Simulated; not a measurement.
Values are calculated unless marked as measured or tabulated.
Valence configurations of Hs3+ (all share [Rn]). Code: a radial shooting solver on a logarithmic mesh with Libxc functionals. Model: Dirac Kohn-Sham, PBE, spin-unpolarised, spherical densities, finite nucleus; open shells fill j = l - 1/2 first; Fermi nuclear charge, rms radius 5.97 fm (estimated from 0.836 A^(1/3) + 0.57 fm). Energies are relative to 5f14 6d4 7s1; eigenvalues in eV.

| valence | E (eV) | e(5f5/2) | e(5f7/2) | e(6d3/2) | e(6d5/2) | e(7p1/2) |
|---|---|---|---|---|---|---|
| 5f14 6d4 7s1 | 0.000 | -75.586 | -71.089 | -34.886 | - | - |
| 5f14 6d5 | 0.769 | -73.492 | -69.000 | -33.467 | -31.092 | - |
| 5f14 6d3 7s2 | 2.196 | -78.207 | -73.702 | -36.591 | - | - |
| 5f14 6d3.5 7s1 7p0.5 | 4.905 | -77.402 | -72.900 | -36.140 | - | -26.052 |
| 5f13.5 6d5 7s0.5 | 20.070 | -77.791 | -73.231 | -35.090 | -32.564 | - |
| 5f13 6d5 7s1 | 41.058 | -82.155 | -77.526 | -36.738 | -34.060 | - |
| 5f13 6d4 7s2 | 41.503 | -84.395 | -79.760 | -38.245 | - | - |
| 5f13 6d4 7s1 7p1 | 49.609 | -85.403 | -80.767 | -39.045 | - | -27.245 |
| 5f12 6d6 7s1 | 86.956 | -88.747 | -83.985 | -38.541 | -35.646 | - |
| 5f12 6d4 7s2 7p1 | 98.525 | -94.413 | -89.638 | -42.468 | - | -28.580 |

NIST lists [Rn] 5f14 6d4 7s1 as the ground configuration; this level of theory agrees among the configurations tried. The energies are those of spherical spin-averaged densities, not of single terms.

Timing: 10 timed runs behind this needed 0.2 to 0.22 s of wall time each (median 0.21 s), on one thread (processor not recorded).
